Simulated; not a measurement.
Molecule: bromine monochloride, BrCl, net charge 0, singlet state. 
Structure (B3LYP-D3(BJ)/def2-TZVP minimum search):
SMILES: ClBr
```xyz
2

Cl     0.0000     0.0000    -1.4574
Br     0.0000     0.0000     0.7079
```

Wanted: vertical triplet-singlet gap (E(triplet) - E(singlet); each state is the SCF solution reached for its spin), in kcal/mol. Frozen core in correlated methods unless marked; unrestricted references for open shells; no spin-orbit coupling. The frozen core is the preceding noble-gas configuration, with the filled d and f shells of earlier blocks. Non-relativistic. Basis-set limits of correlation are two-point, X^-3; Hartree-Fock from the larger set.

```tsv
level	program	vertical triplet-singlet gap (kcal/mol)	minus last row
HF/def2-QZVPPD	unnamed code	54.9	-6.4
RI-MP2/CBS(def2-TZVPPD,def2-QZVPPD)	unnamed code	64.4	3.1
SCS-MP2/def2-SVPD	unnamed code	63.5	2.2
CCSD/def2-QZVPPD	unnamed code	61.6	0.3
CCSD(T)/def2-SVPD	unnamed code	58.3	-3.0
CCSD(T)/def2-TZVPPD	unnamed code	60.5	-0.8
CCSD(T)/CBS(def2-TZVPPD,def2-QZVPPD)	unnamed code	61.3	0.0
```
